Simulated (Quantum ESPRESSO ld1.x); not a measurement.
Values are calculated unless marked as measured or tabulated.
Task: The aim is neutral radium in [Rn] 7s2. What will ld1.x (Quantum ESPRESSO 7.5) do with this input?

```
 &input
    iswitch=1,
    rel=1,
    dft='PZ',
    config='[Rn] 7s2',
    atom='Xx',
    prefix='ld1',
    max_out_wfc=37,
    file_charge='ld1.rho',
 /
```

Result: Crashed. The symbol names no element; the program warns, takes a nuclear charge of zero and dies without a result.

Output (excerpt):

```
     Program LD1 v.7.5 starts

WARNING: Atom Xx not found
```

Run on one thread of a shared host, so times are rough (Intel(R) Xeon(R) Processor @ 2.60GHz): 0.55 s of CPU time, 0.61 s wall, peak memory 56 MiB.
